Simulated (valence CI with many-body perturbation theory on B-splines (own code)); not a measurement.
Values are calculated unless marked as measured or tabulated.
**Sg⁴³⁺: input, log and results**

Method: relativistic CI+MBPT: three valence electrons over a frozen Dirac-Fock core [Kr] 4d10 4f14, radial functions for each j: 11 s, 11 p, 10 d, 8 f, 5 g, 2 h, with the one-electron correlation potential Σ1 (screened to all orders), the two-electron term Σ2, the three-electron term Σ3, Breit, model QED; selected single and double excitations, second order for the rest, scaled by the run's own slope (own B-spline code, finite nucleus).

Command, and the settings that its task file holds:

```sh
python run_cv.py task.json out
```

```
atom Sg  Z=106  mass_number=269  rms_radius_fm=5.9666
core [Kr] 4d10 4f14
valence 5s2 5p1
avg = 1
basis = M
breit = 1
cap = 32000
capref = 2000
cscale = 1
de = 0.0
dress = 0
eps = 2e-08
extrap = 1
h = 0.27
hh = 1
l2 = 3
lcore = 6
maxit = 60
n2 = 5
natural = 1
nlev = 150
nno = [5, 5, 5, 4, 2, 1]
nroot = 36
nsp = [6, 6, 5, 4, 3, 1]
pt2 = 1
qed = 1
rpa = 1
s1 = 1
s2 = 1
s3 = 1
screen = 1
tol = 2e-05
whole = 1
```

It took 87 s on 1 thread of Arm Neoverse V2 (shared host).

Log. The first blocks belong to the next ion, which gives the ionisation energy. Fields: 2J, parity (1 odd), roots, reference size, generating configurations, candidates as configurations/state functions, variational space P, stored matrix elements, Davidson steps; e2 is the range of second-order energies in hartree. The first line gives the box (bohr), its intervals, the orbitals and the steps of their self-consistent field. Window is the range of levels sought, series limit the energy at which the first omitted orbital would enter, core excitation an estimate of the first excitation out of the core, left out the lowest levels not solved, and shifts from estimates the range by which levels moved from their first estimate, all in cm⁻¹.

```
rmax 6.4 intervals 59 orbitals 83 references ['5s2 5p', '5s 5p2', '5s2 5d', '5s2 5f', '5p3'] scf 3 t 1.6
2J=0 par=0 roots 2 ref 16 generators 2 cand 400/400 P 379/379 nnz 0 it 0
2J=0 par=0 roots 2 ref 16 generators 4 cand 37/37 P 401/401 nnz 0 it 0
   second order: generators 6 cand 15/15 e2 -0.00000 -0.00000
reference levels 1216, estimated 17, window 2626658 1/cm; series limit 10629030, core excitation 3283322
2J=1 par=1 roots 2 ref 70 generators 3 cand 3184/4801 P 1847/2731 nnz 1.4e+06 it 3
2J=1 par=1 roots 2 ref 70 generators 8 cand 5337/8381 P 2370/3577 nnz 2.3e+06 it 4
   second order: generators 9 cand 4814/7535 e2 -0.00001 -0.00000
2J=1 par=0 roots 2 ref 75 generators 3 cand 1853/2747 P 1910/2797 nnz 1.5e+06 it 4
2J=1 par=0 roots 2 ref 75 generators 7 cand 3970/6141 P 2445/3630 nnz 2.4e+06 it 4
   second order: generators 9 cand 4645/7342 e2 -0.00001 -0.00000
2J=3 par=1 roots 2 ref 118 generators 4 cand 5951/12910 P 2041/3924 nnz 2.5e+06 it 4
2J=3 par=1 roots 2 ref 118 generators 8 cand 5242/11604 P 2695/5123 nnz 4.2e+06 it 4
   second order: generators 12 cand 6039/14191 e2 -0.00002 -0.00001
2J=3 par=0 roots 3 ref 123 generators 4 cand 4387/8830 P 2396/4785 nnz 3.7e+06 it 4
2J=3 par=0 roots 3 ref 123 generators 10 cand 6399/14650 P 3205/6506 nnz 6.6e+06 it 4
   second order: generators 13 cand 6972/16586 e2 -0.00001 -0.00001
2J=5 par=0 roots 2 ref 137 generators 4 cand 4909/11787 P 2095/4552 nnz 3.6e+06 it 4
2J=5 par=0 roots 2 ref 137 generators 9 cand 8662/23672 P 2916/6473 nnz 6.8e+06 it 4
   second order: generators 13 cand 7841/21751 e2 -0.00002 -0.00001
left out: unestimated 3832624, estimated 3443518, shifts from estimates -3 to 5
operators 7.4
```

The Davidson iterations converged.

No measured spectrum was set against this ion. As an estimate, large intervals hold to a few tenths of a per cent, small ones and those within an open d or f shell to about a per cent. The list stops below the first excitations out of the core. The start configuration was taken from a lighter ion of the sequence.

| Quantity | Value |
| --- | --- |
| Valence energy | -217.2011 hartree |
| Ionisation energy | 1859.8 eV |
| Reference configurations for the orbitals | 5s2 5p, 5s 5p2, 5s2 5d, 5s2 5f, 5p3 |
| Radial orbitals | 83 |
| Box radius | 6.361 bohr |
| Largest variational space | 6506 |
| Lowest levels | (5s^2 5p1/2) J=1/2 0, (5s 5p1/2^2) J=1/2 797850, (5s^2 5p3/2) J=3/2 1517500, (5s 5p1/2 5p3/2) J=3/2 [a] 2224700, (5s 5p1/2 5p3/2) J=5/2 2281600, (5s 5p1/2 5p3/2) J=3/2 [b] 2351300, (5s 5p1/2 5p3/2) J=1/2 2356700 cm⁻¹ |

Levels are named by their leading jj configuration (3d3/2^4 stands for four electrons in 3d with j = 3/2), which in mixed levels can hold well under half, so a name can repeat and another be missing. Letters in brackets count levels of one name in rising energy.
